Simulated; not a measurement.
Program: an electronic-structure code. Geometries: PBE0-D4/def2-TZVP. ΔE: electronic, gas phase. CBS: MP2 limit from def2 TZ/QZ plus the TZ coupled-cluster correction, frozen cores. DFT in def2-TZVPP. For Ge outer-core shells are correlated without core-valence functions, which leaves a few kJ/mol of doubt a bond. Scalar relativity is left out up to krypton. Each species was taken in one conformer, which may not be the lowest.

Consider the redistribution: `[CH3][AlH][CH2]N[SiH3]` + `O[BH][GeH3]` → `[CH3][AlH][BH]O` + `[SiH3]N[CH2][GeH3]`.

```
             level  ΔE (kJ/mol)  difference from CCSD(T)/CBS
       LDA (SPW92)         67.3                         15.0
         revPBE-D4         54.6                          2.3
           PBE0-D4         57.1                          4.8
        r2SCANh-D4         60.8                          8.5
           ωB97X-V         52.3                          0.0
           ωB97M-V         58.2                          5.9
            B2PLYP         49.2                         -3.1
            revPBE         48.0                         -4.3
            r2SCAN         60.2                          7.9
         CAM-B3LYP         49.4                         -2.9
           LC-ωPBE         55.3                          3.0
  CCSD(T)/def2-SVP         47.1                         -5.2
     HF/def2-TZVPP         36.1                        -16.2
   CCSD/def2-TZVPP         47.9                         -4.4
CCSD(T)/def2-TZVPP         49.8                         -2.5
SCS-MP2/def2-QZVPP         48.5                         -3.8
       CCSD(T)/CBS         52.3                            0
```

Largest T1 diagnostic among the species: 0.013.

At CCSD(T), def2-SVP lies −5.2 kJ/mol from the extrapolated value and def2-TZVPP −2.5 kJ/mol. Leaving LDA and LC-ωPBE aside and taking each functional with its dispersion term where it has one, the values, not all of them listed here, spread over 13.0 kJ/mol, from B2PLYP to B97M-V. LDA lies +13.6 kJ/mol from PBE without D4.

CCSD(T)/CBS has its own doubt, a few kJ/mol and more with outer-core shells, so smaller differences from it don't rank the levels.

Wall-clock times of runs on species here (8 to 15 atoms): revPBE-D4/def2-TZVPP single point (4 runs), 1.2 to 3.2 s each; PBE-D4/def2-TZVPP single point (4 runs), 1.6 to 4 s each; CCSD(T)/def2-SVP single point (4 runs), 2.3 to 7.5 s each; wB97X-V/def2-TZVPP single point (4 runs), 4.2 to 12 s each; PBE0-D4/def2-TZVP relaxation (4 runs), 18 s to 4.4 min each; CCSD(T)/def2-TZVPP single point (4 runs), 32 s to 9.2 min each. They ran on 2 to 4 threads of various Arm Neoverse and Intel Xeon processors (where recorded). Some hosts were shared with other jobs. The program was a development build.
